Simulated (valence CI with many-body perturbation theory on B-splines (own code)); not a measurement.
# Forbidden lines of Mc L

Computed by relativistic CI+MBPT: six valence electrons over a frozen Dirac-Fock core [Kr] 4d10 4f14, radial functions for each j: 9 s, 9 p, 8 d, 6 f, 3 g, 1 h, with the one-electron correlation potential Σ1 (screened to all orders), the two-electron term Σ2, the three-electron term Σ3, Breit, model QED; selected single and double excitations, second order for the rest, scaled by the run's own slope (own B-spline code, finite nucleus).

No measured spectrum was set against this ion. As an estimate, large intervals hold to a few tenths of a per cent, small ones and those within an open d or f shell to about a per cent. The list stops below the first excitations out of the core. The start configuration was taken from a lighter ion of the sequence.

Lines 1 to 10 of 10 in falling wavelength, among levels below 3172500 cm⁻¹, chosen from the decays that carry over 1 % of a level's rate. Wavelengths and rates use the calculated energies. Electric multipoles are in the length gauge with retardation, E1 and E2 with the static RPA response of the core. M1 uses the relativistic operator with retardation. Weak lines are less certain than strong ones. Lines between different terms over intervals too small for the method are left out, as are lines whose strength nearly cancels.

Levels are named by their leading jj configuration (3d3/2^4 stands for four electrons in 3d with j = 3/2), which in mixed levels can hold well under half, so a name can repeat and another be missing.

```json
{"λ vac (nm)": "511.1", "Upper": "(5s^2 5p1/2^2 5p3/2 5d3/2) J=0", "Lower": "(5s^2 5p1/2^2 5p3/2 5d3/2) J=2", "Type": "E2", "A (s⁻¹)": "1.41e-02", "Branch %": "99.8"}
{"λ vac (nm)": "151.5", "Upper": "(5s^2 5p1/2^2 5p3/2^2) J=0", "Lower": "(5s^2 5p1/2^2 5p3/2^2) J=2", "Type": "E2", "A (s⁻¹)": "6.21e+00", "Branch %": "100.0"}
{"λ vac (nm)": "25.36", "Upper": "(5s^2 5p1/2^2 5p3/2 5d5/2) J=4", "Lower": "(5s^2 5p1/2^2 5p3/2 5d3/2) J=3", "Type": "M1", "A (s⁻¹)": "6.90e+05", "Branch %": "94.6"}
{"λ vac (nm)": "5.367", "Upper": "(5s^2 5p1/2^2 5p3/2 5d5/2) J=4", "Lower": "(5s^2 5p1/2^2 5p3/2^2) J=2", "Type": "M2", "A (s⁻¹)": "3.48e+04", "Branch %": "4.8"}
{"λ vac (nm)": "4.002", "Upper": "(5s^2 5p1/2 5p3/2^3) J=1", "Lower": "(5s^2 5p1/2^2 5p3/2^2) J=0", "Type": "M1", "A (s⁻¹)": "7.81e+07", "Branch %": "20.1"}
{"λ vac (nm)": "3.957", "Upper": "(5s^2 5p1/2 5p3/2^3) J=2", "Lower": "(5s^2 5p1/2^2 5p3/2^2) J=0", "Type": "E2", "A (s⁻¹)": "3.35e+07", "Branch %": "10.9"}
{"λ vac (nm)": "3.899", "Upper": "(5s^2 5p1/2 5p3/2^3) J=1", "Lower": "(5s^2 5p1/2^2 5p3/2^2) J=2", "Type": "M1", "A (s⁻¹)": "2.09e+08", "Branch %": "53.8"}
{"λ vac (nm)": "3.899", "Upper": "(5s^2 5p1/2 5p3/2^3) J=1", "Lower": "(5s^2 5p1/2^2 5p3/2^2) J=2", "Type": "E2", "A (s⁻¹)": "9.03e+07", "Branch %": "23.3"}
{"λ vac (nm)": "3.857", "Upper": "(5s^2 5p1/2 5p3/2^3) J=2", "Lower": "(5s^2 5p1/2^2 5p3/2^2) J=2", "Type": "E2", "A (s⁻¹)": "1.29e+08", "Branch %": "41.8"}
{"λ vac (nm)": "3.857", "Upper": "(5s^2 5p1/2 5p3/2^3) J=2", "Lower": "(5s^2 5p1/2^2 5p3/2^2) J=2", "Type": "M1", "A (s⁻¹)": "1.26e+08", "Branch %": "41.0"}
```

The run behind this took 9.2 min on one thread of Intel Xeon at 2.3 GHz. The host was shared with other jobs.
